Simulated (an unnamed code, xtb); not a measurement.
One start, two levels: H6S2Si2 (intended: SMILES S[SiH2][SiH2]S), all coordinates scaled by 1.20.

```xyz
10

S     -0.7685     2.0373    -2.1007
Si     0.8163     1.2243    -0.2407
Si     0.4960    -1.4127     0.1098
S     -1.9466    -1.8950     0.7678
H     -2.1346     1.5569    -1.2321
H      0.4363     2.0636     1.2640
H      2.4869     1.5574    -0.7006
H      1.5727    -1.9692     1.3919
H      0.8783    -2.2544    -1.3930
H     -1.8369    -0.9080     2.1337
```
Charge 0, spin multiplicity 1.

With GFN2-xTB as run in xtb the first stationary point (minimum) lies 120.1 kcal/mol below the start; the intended bonds are there; point group Ci.

### Question
What does PBE0/def2-TZVP, restricted (unnamed code) give from the same start?

### Answer
The same connectivity: the first stationary point (minimum) lies 135.7 kcal/mol below the start; the intended bonds are there; point group C1.
Bond lengths (Å): S1–Si2 2.139, S1–H5 1.347, Si2–Si3 2.342, Si2–H6 1.490, Si2–H7 1.486, Si3–S4 2.151, Si3–H8 1.488, Si3–H9 1.484, S4–H10 1.344; angles (°): Si2–S1–H5 93.4, S1–Si2–Si3 108.0, S1–Si2–H6 112.2, S1–Si2–H7 106.2, Si3–Si2–H6 109.3, Si3–Si2–H7 112.9, H6–Si2–H7 108.2, Si2–Si3–S4 108.6, Si2–Si3–H8 112.5, Si2–Si3–H9 111.0, S4–Si3–H8 110.8, S4–Si3–H9 104.1, H8–Si3–H9 109.4, Si3–S4–H10 94.9.  Bonds are judged by distance (1.2 times the sum of covalent radii, 1.32 for bridging hydrogen, 1.5 where pieces are held stiffly; atoms across a flat four-ring of two O, N, S or halogen bridges, and doubly bridged s-block atoms, are not joined).
